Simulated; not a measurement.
Reactions of C₂H₅ClO₂Si, SMILES `O=CC[SiH](O)Cl`.

Isolated molecules relaxed with PBE0-D4/def2-TZVP; ΔE leaves out vibrations. CCSD(T)/CBS is the MP2 limit (def2-TZVPP, def2-QZVPP) plus CCSD(T) − MP2 in def2-TZVPP, frozen cores. This one scheme is used for every species. DFT in def2-TZVPP. Each species was taken in one conformer, which may not be the lowest.

```json
{"reaction": "`O=CC[SiH](O)Cl` + `O=CO` → `O=COC=O` + `C[SiH](O)Cl`", "CCSD(T)/CBS(def2) (kJ/mol)": "?"}
{"reaction": "`O=CC[SiH](O)Cl` + NH₃ → `N[SiH](O)Cl` + `CC=O`", "CCSD(T)/CBS(def2) (kJ/mol)": "-62"}
{"reaction": "`O=CC[SiH](O)Cl` + `SS` → `O=CSS` + `C[SiH](O)Cl`", "CCSD(T)/CBS(def2) (kJ/mol)": "-22"}
{"reaction": "`O=CC[SiH](O)Cl` + `N[SiH](O)F` → `O[Si@H](F)N[Si@H](O)Cl` + `CC=O`", "CCSD(T)/CBS(def2) (kJ/mol)": "?"}
{"reaction": "`O=CC[SiH](O)Cl` + `CCl` → `O[SiH](Cl)CCl` + `CC=O`", "CCSD(T)/CBS(def2) (kJ/mol)": "7"}
{"reaction": "`O=CC[SiH](O)Cl` + `O[Si](O)(F)F` → `O[SiH](Cl)O[Si](O)(F)F` + `CC=O`", "CCSD(T)/CBS(def2) (kJ/mol)": "-128"}
{"reaction": "`O=CC[SiH](O)Cl` + HCl → `O[SiH](Cl)CCl` + `C=O`", "CCSD(T)/CBS(def2) (kJ/mol)": "68"}
```

(1) Fill in the missing values. (Best estimate.)

Largest T1 diagnostic: 0.017, for `O=COC=O`.

Results:

(1) The calculation gave: `O=CC[SiH](O)Cl` + `O=CO` → `O=COC=O` + `C[SiH](O)Cl`: +14.5 kJ/mol; `O=CC[SiH](O)Cl` + `N[SiH](O)F` → `O[Si@H](F)N[Si@H](O)Cl` + `CC=O`: -76.8 kJ/mol.

Wall times of runs on species here: PBE0-D4/def2-TZVP vibrational analysis (14 runs), 1.5 s to 2.5 min each. They ran on 2 to 4 threads of various AMD EPYC and Arm Neoverse processors (where recorded), plus one NVIDIA H100 GPU for one of the runs. Some shared hosts and GPUs; development build.
